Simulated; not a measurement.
Values are calculated unless marked as measured or tabulated.
Exchange energies: the exact (Fock) value of the Kohn-Sham orbitals and density-functional approximations, as 100 (|E| - |E exact|)/|E exact|, negative where the magnitude is too small. Species: Cu [Ar] 3d10 4s1; Ac+ [Rn] 7s2; Hs8+ [Rn] 5f14. Level of theory: non-relativistic Kohn-Sham, exchange-only B88, spin-polarised, spherical densities, point nucleus (a radial shooting solver on a logarithmic mesh with Libxc functionals). Every spin shell is full or empty, so the densities are truly spherical. Functionals are evaluated on that one density, not self-consistently.

functional             Cu       Ac+      Hs8+
exact (hartree)  -65.5031  -408.150  -557.876
LDA                 -5.61     -3.67     -3.34
B88                 +0.57     +0.02     +0.04
PBEsol              -2.25     -1.76     -1.60
RPBE                +0.39     -0.27     -0.24
PW91                +0.52     +0.01     +0.02
WC                  -0.58     -0.63     -0.56
SOGGA               -2.27     -1.77     -1.61
G96                 +0.78     +0.43     +0.47
revTPSS             -0.27     -0.93     -0.88
SCAN                +0.60     0.00     -0.03
r2SCAN              +0.35     -0.24     -0.25
MS2                 +0.10     -0.71     -0.69
TASK                -2.39     -1.80     -1.60
MVS                 +0.33     +0.02     +0.02

Time and hardware: 3 timed runs behind this needed 0.22 to 0.35 s of wall time each, on one thread (processor not recorded).
